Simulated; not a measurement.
Spin polarisation of the 7p2 shell in Fl. Start: [Rn] 5f14 6d10 7s2 7p(up 1, down 1); electrons of 7p are moved from spin down to spin up, other shells keep equal spins. All-electron calculation, scalar-relativistic Kohn-Sham, PBE, spin-polarised, spherical densities, point nucleus. Program: a radial shooting solver on a logarithmic mesh with Libxc functionals.

moment (Bohr magnetons)  E - E(0) (eV)  e(7p up) (eV)  e(7p down) (eV)  7s down minus up (eV)  6d down minus up (eV)
0                                0.000         -3.207           -3.207                  0.000                  0.000
0.5                             -0.034         -3.334           -3.063                  0.176                  0.056
1                               -0.136         -3.444           -2.903                  0.352                  0.111
1.5                             -0.304         -3.535           -2.725                  0.528                  0.168
2                               -0.546         -3.610           -2.432                  0.706                  0.225

At moment 2 the spin-polarisation energy is -0.546 eV and the 7p exchange splitting 1.178 eV, that is 0.589 eV per Bohr magneton; E = -I m^2/4 would give I = 0.546 eV.

Cost: 5 timed runs behind this took 0.42 to 0.43 s of wall time each (median 0.42 s), on one thread (processor not recorded).
